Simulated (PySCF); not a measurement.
H₂B₃O₃, charge +1, singlet, at a GFN2-xTB geometry (a state made from the parent by changing its charge); CAMB3LYP/STO-3G (PySCF).

The PySCF input:
```python
from pyscf import gto, scf, dft

mol = gto.Mole()
mol.atom = '''
    B     0.72387614    0.90392804   -0.38344766
    O     1.41431726   -0.11865210   -0.12439755
    B     0.56999882   -1.20043782    0.33195212
    O    -0.72807142   -0.90916684    0.38566996
    B    -1.34809318    0.22880569    0.08021571
    O    -0.47623294    1.29006897   -0.37251928
    H     1.07910460   -2.20877624    0.60727368
    H    -2.48811664    0.44929637    0.13910038
'''
mol.basis = 'sto-3g'
mol.charge = 1
mol.verbose = 4
mol.build()

mf = dft.RKS(mol)
mf.xc = 'camb3lyp'
mf.kernel()
mf.analyze()
```

The log (banner, timings and long lists left out):

```
PySCF version 2.14.0

[INPUT] verbose = 4
[INPUT] num. atoms = 8
[INPUT] num. electrons = 40
[INPUT] charge = 1
[INPUT] spin (= nelec alpha-beta = 2S) = 0
[INPUT] symmetry False subgroup None
[INPUT] Mole.unit = angstrom
[INPUT] Symbol           X                Y                Z      unit          X                Y                Z       unit  Magmom
[...]
nuclear repulsion = 196.581702346015
number of shells = 20
number of NR pGTOs = 96
number of NR cGTOs = 32
basis = sto-3g
ecp = {}

******** <class 'pyscf.dft.rks.RKS'> ********
method = RKS
initial guess = minao
damping factor = 0
level_shift factor = 0
DIIS = <class 'pyscf.scf.diis.CDIIS'>
diis_start_cycle = 1
diis_space = 8
diis_damp = 0
SCF conv_tol = 1e-09
SCF conv_tol_grad = None
SCF max_cycles = 50
direct_scf = True
direct_scf_tol = 1e-13
XC library pyscf.dft.libxc version 7.1.2
    S. Lehtola, C. Steigemann, M. J. T. Oliveira, and M. A. L. Marques,  SoftwareX 7, 1–5 (2018)
XC functionals = camb3lyp
    T. Yanai, D. P. Tew, and N. C. Handy,  Chem. Phys. Lett. 393, 51 (2004)
radial grids:
    Treutler-Ahlrichs [JCP 102, 346 (1995); DOI:10.1063/1.469408] (M4) radial grids

becke partition: Becke, JCP 88, 2547 (1988); DOI:10.1063/1.454033
pruning grids: <function nwchem_prune>
grids dens level: 3
symmetrized grids: False
atomic radii adjust function: <function treutler_atomic_radii_adjust>
small_rho_cutoff = 0
Set gradient conv threshold to 3.16228e-05
Initial guess from minao.
tot grids = 104000
init E= -298.906996662723
[...]
cycle= 1 E= -297.00037990424  delta_E= 1.91  |g|= 0.81  |ddm|=    4
[...]
cycle= 2 E= -297.004668186253  delta_E= -0.00429  |g|= 0.92  |ddm|= 2.04
[...]
cycle= 3 E= -297.23157833188  delta_E= -0.227  |g|= 0.0486  |ddm|= 1.04
[...]
cycle= 4 E= -297.232332312516  delta_E= -0.000754  |g|= 0.0284  |ddm|= 0.105
[...]
cycle= 5 E= -297.232569554331  delta_E= -0.000237  |g|= 0.00939  |ddm|= 0.0454
[...]
cycle= 6 E= -297.232595347498  delta_E= -2.58e-05  |g|= 0.00116  |ddm|= 0.012
[...]
cycle= 7 E= -297.232596200746  delta_E= -8.53e-07  |g|= 0.000136  |ddm|= 0.00298
[...]
cycle= 8 E= -297.232596221738  delta_E= -2.1e-08  |g|= 1.84e-05  |ddm|= 0.000593
[...]
cycle= 9 E= -297.23259622206  delta_E= -3.22e-10  |g|= 3.05e-06  |ddm|= 6.6e-05
[...]
Extra cycle  E= -297.232596222066  delta_E= -5.8e-12  |g|= 1.8e-06  |ddm|= 8.3e-06
converged SCF energy = -297.232596222066
**** SCF Summaries ****
Total Energy =                        -297.232596222065581
Nuclear Repulsion Energy =             196.581702346014794
One-electron Energy =                 -785.613221963427463
Two-electron Energy =                  291.798923395347060
Two-electron Coulomb Energy =          330.208404871579773
DFT Exchange-Correlation Energy =      -38.409481476232727
HOMO-LUMO gap [eV] =                     9.882243679179270
**** MO energy ****
[...]
 ** Mulliken pop on meta-lowdin orthogonal AOs  **
 ** Mulliken pop  **
[...]
 ** Mulliken atomic charges  **
charge of    0B =      0.39277
charge of    1O =      0.01822
charge of    2B =      0.25603
charge of    3O =     -0.00067
charge of    4B =      0.25603
charge of    5O =      0.01822
charge of    6H =      0.02970
charge of    7H =      0.02970

WARN: System has nonzero charge 1; the dipole moment is origin-dependent.
Location of origin: [0. 0. 0.]

Dipole moment(X, Y, Z, Debye):  1.18033,  1.47391, -0.62524
```
